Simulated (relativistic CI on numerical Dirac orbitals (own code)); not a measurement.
Energy levels of At45+

Method of calculation: Dirac-Coulomb-Breit CI, separate exchange-only KLI orbitals for each configuration, model QED (radiative potential, 1s self-energy scaled to tabulated hydrogen-like ionisation energies), unscaled Slater integrals (own radial code, finite nucleus).

CI space (outside the closed core [Ar] 3d10): 4s2.4p6.4d4, 4s2.4p6.4d3.4f, 4s2.4p5.4d5, 4s.4p6.4d5, 4s2.4p5.4d4.4f, 4s.4p6.4d4.4f, 4s2.4p6.4d3.5s, 4s2.4p6.4d2.4f.5s, 4s2.4p6.4d3.5p, 4s2.4p6.4d3.5d, 4s2.4p5.4d4.5s, 4p6.4d5.4f, 4s2.4p6.4d3.5f, 4s.4p6.4d3.4f.5s, 4s2.4p6.4d2.5s.5p, 4s2.4p6.4d3.6s, 4s2.4p6.4d3.6p, 4p6.4d5.5p, 4p6.4d6, 4p5.4d7, 4p5.4d6.4f, 4s2.4p6.4d2.5s2, 4s2.4p6.4d.4f.5s2, 4s2.4p5.4d2.4f.5s2, 4s.4p6.4d2.4f.5s2. Double excitations out of closed p, d and f shells are left out; levels of such configurations are missing from the list, as are those of other unlisted configurations, and high levels can miss mixing partners. These lack a partner that the ground configuration has and come out too high: 4s2.4p5.4d4.5s.

The lowest level is 4s2.4p6.4d4 3P_0, with 60 % of that term; Hund's rules for 4s2.4p6.4d4 give 5D with J = 0, of which the calculation keeps J, while another term leads.

```
No.  Configuration  Term  J  E (cm⁻¹)   %          jj configuration (%)
  1    4s2.4p6.4d4    3P  0         0  60                  4d3/2^4 (98)
  2    4s2.4p6.4d4    5D  1    268287  57            4d3/2^3 4d5/2 (98)
  3    4s2.4p6.4d4    3F  4    318876  28            4d3/2^3 4d5/2 (98)
  4    4s2.4p6.4d4    5D  2    330569  32            4d3/2^3 4d5/2 (95)
  5    4s2.4p6.4d4    3F  3    342781  30            4d3/2^3 4d5/2 (96)
  6    4s2.4p6.4d4    5D  0    574821  66          4d3/2^2 4d5/2^2 (98)
  7    4s2.4p6.4d4    5D  2    576008  54          4d3/2^2 4d5/2^2 (95)
  8    4s2.4p6.4d4    3H  4    586784  40          4d3/2^2 4d5/2^2 (98)
  9    4s2.4p6.4d4    5D  3    592613  48          4d3/2^2 4d5/2^2 (95)
 10    4s2.4p6.4d4    3H  5    609558  66          4d3/2^2 4d5/2^2 (99)
 11    4s2.4p6.4d4    1I  6    622968  54          4d3/2^2 4d5/2^2 (99)
 12    4s2.4p6.4d4    3D  1    630437  43          4d3/2^2 4d5/2^2 (97)
 13    4s2.4p6.4d4    3F  3    642572  45          4d3/2^2 4d5/2^2 (97)
 14    4s2.4p6.4d4    3G  4    646338  53          4d3/2^2 4d5/2^2 (98)
 15    4s2.4p6.4d4    3F  2    653947  33          4d3/2^2 4d5/2^2 (97)
 16    4s2.4p6.4d4    3F  2    709566  51          4d3/2^2 4d5/2^2 (97)
 17    4s2.4p6.4d4    3F  4    725034  65          4d3/2^2 4d5/2^2 (97)
 18    4s2.4p6.4d4    1D  2    778246  44          4d3/2^2 4d5/2^2 (95)
 19    4s2.4p6.4d4    3P  0    848135  53          4d3/2^2 4d5/2^2 (88)
 20    4s2.4p6.4d4    5D  4    895619  39            4d3/2 4d5/2^3 (96)
 21    4s2.4p6.4d4    3F  3    900989  41            4d3/2 4d5/2^3 (97)
 22    4s2.4p6.4d4    3D  1    923148  48            4d3/2 4d5/2^3 (97)
 23    4s2.4p6.4d4    3G  5    926236  66            4d3/2 4d5/2^3 (99)
 24    4s2.4p6.4d4    3H  6    929227  54            4d3/2 4d5/2^3 (99)
 25    4s2.4p6.4d4    3F  2    962475  45            4d3/2 4d5/2^3 (96)
 26    4s2.4p6.4d4    3D  3    969216  35            4d3/2 4d5/2^3 (98)
 27    4s2.4p6.4d4    1S  0    998973  73            4d3/2 4d5/2^3 (85)
 28    4s2.4p6.4d4    3F  3   1030342  64            4d3/2 4d5/2^3 (99)
 29    4s2.4p6.4d4    3P  1   1030642  88            4d3/2 4d5/2^3 (98)
 30    4s2.4p6.4d4    1G  4   1035607  64            4d3/2 4d5/2^3 (97)
 31    4s2.4p6.4d4    1D  2   1049415  58            4d3/2 4d5/2^3 (92)
 32    4s2.4p6.4d4    3F  4   1247180  46                  4d5/2^4 (98)
 33    4s2.4p6.4d4    1D  2   1288753  32                  4d5/2^4 (95)
 34    4s2.4p6.4d4    3P  0   1397206  53                  4d5/2^4 (94)
 35    4p5.4d5(4P)   5D°  4   1939120  31            4p3/2^3 4d5/2 (92)
 36    4p5.4d5(2D)   3P°  2   1968826  24            4p3/2^3 4d5/2 (95)
 37    4p5.4d5(2D)   3D°  3   2015522  28            4p3/2^3 4d5/2 (93)
 38    4p5.4d5(2F)   3D°  1   2060766  29            4p3/2^3 4d5/2 (68)
 39    4p5.4d5(6S)   7P°  4   2189752  39  4p3/2^3 4d3/2^3 4d5/2^2 (87)
 40    4s2.4p5.4d5   5P°  3   2225015  22  4p3/2^3 4d3/2^3 4d5/2^2 (93)
 41    4p5.4d5(4D)   5P°  2   2230649  18  4p3/2^3 4d3/2^3 4d5/2^2 (85)
 42     4d3(2D).4f   3H°  4   2232064  36            4d3/2^3 4f5/2 (91)
 43    4p5.4d5(4D)   5F°  5   2232634  34  4p3/2^3 4d3/2^3 4d5/2^2 (96)
 44    4p5.4d5(2G)   3H°  6   2240278  35  4p3/2^3 4d3/2^3 4d5/2^2 (96)
 45    4p5.4d5(4P)   5D°  3   2246431  27  4p3/2^3 4d3/2^3 4d5/2^2 (88)
 46    4p5.4d5(4D)   5P°  1   2246704  36  4p3/2^3 4d3/2^3 4d5/2^2 (95)
 47     4d3(2D).4f   3F°  2   2251504  31            4d3/2^3 4f5/2 (83)
 48    4p5.4d5(2F)   3F°  4   2256702  40  4p3/2^3 4d3/2^3 4d5/2^2 (91)
 49    4p5.4d5(2S)   3P°  2   2260422  24  4p3/2^3 4d3/2^3 4d5/2^2 (79)
 50    4p5.4d5(2H)   3I°  7   2268792  44  4p3/2^3 4d3/2^3 4d5/2^2 (97)
 51    4p5.4d5(2D)   3F°  4   2279425  22  4p3/2^3 4d3/2^3 4d5/2^2 (86)
 52    4p5.4d5(2F)   3G°  5   2281889  29  4p3/2^3 4d3/2^3 4d5/2^2 (75)
 53     4d3(2D).4f   3G°  3   2291172  30            4d3/2^3 4f5/2 (81)
 54    4p5.4d5(2F)   3F°  3   2298268  30  4p3/2^3 4d3/2^3 4d5/2^2 (87)
 55    4p5.4d5(2G)   3H°  6   2316452  44  4p3/2^3 4d3/2^3 4d5/2^2 (97)
 56    4p5.4d5(2G)   3G°  5   2317022  30  4p3/2^3 4d3/2^3 4d5/2^2 (93)
 57    4p5.4d5(2G)   3G°  4   2317061  25  4p3/2^3 4d3/2^3 4d5/2^2 (97)
 58    4p5.4d5(4P)   3D°  2   2327723  24  4p3/2^3 4d3/2^3 4d5/2^2 (92)
 59    4p5.4d5(4F)   5D°  0   2330840  41  4p3/2^3 4d3/2^3 4d5/2^2 (72)
 60    4p5.4d5(2F)   3D°  1   2333430  34  4p3/2^3 4d3/2^3 4d5/2^2 (86)
 61    4p5.4d5(2G)   3F°  2   2348476  28  4p3/2^3 4d3/2^3 4d5/2^2 (85)
 62    4p5.4d5(4F)   5D°  3   2359259  14  4p3/2^3 4d3/2^3 4d5/2^2 (75)
 63    4p5.4d5(4F)   5F°  1   2359826  18  4p3/2^3 4d3/2^3 4d5/2^2 (71)
 64    4p5.4d5(2D)   3D°  2   2378456  27  4p3/2^3 4d3/2^3 4d5/2^2 (69)
 65    4p5.4d5(2G)   3F°  4   2387475  24  4p3/2^3 4d3/2^3 4d5/2^2 (63)
 66    4p5.4d5(2F)   3G°  5   2394197  37  4p3/2^3 4d3/2^3 4d5/2^2 (79)
 67    4p5.4d5(2H)   3G°  4   2399059  17  4p3/2^3 4d3/2^3 4d5/2^2 (62)
 68    4p5.4d5(2D)   3D°  2   2401890  15  4p3/2^3 4d3/2^3 4d5/2^2 (46)
 69    4s2.4p5.4d5   3G°  3   2406669  12  4p3/2^3 4d3/2^3 4d5/2^2 (41)
 70     4d3(2D).4f   3H°  5   2408781  20            4d3/2^3 4f7/2 (45)
```

Energies count from the lowest computed level; ° marks odd parity. Percentages are summed over parent terms; the parents shown are those of the largest component, closed shells are left out there. Filled j subshells are mostly left out of the jj labels.

The mean weight of the leading LS term, summed over parents, in these 70 levels is 39 %, and that of the leading jj configuration (from the same eigenvectors) 89 %, so jj coupling describes them better and the LS labels are nominal.

At this charge energies of transitions that change n are usually good to better than 1 %, and those within a shell (Δn = 0) to a few per cent.

LS names give the leading component of a level, which can be under half, so a name can repeat, a term be missing and a line seem to break the LS rules.

Run time: the run behind this took 11 s on one thread of Arm Neoverse V2. The host was shared with other jobs.
